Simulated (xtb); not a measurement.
Species: H4Ge, SMILES `[GeH4]` (charge 0, multiplicity 1).

### Question
Give a relaxed geometry from GFN2-xTB run with xtb 6.7.1.

### Answer
The relaxation ends at a regular tetrahedron, the only conformer of germane.
Z-matrix (Å, degrees):
```
Ge
H 1 1.4825
H 1 1.4825 2 109.47
H 1 1.4825 2 109.47 3 120.00
H 1 1.4825 2 109.47 4 120.00
```
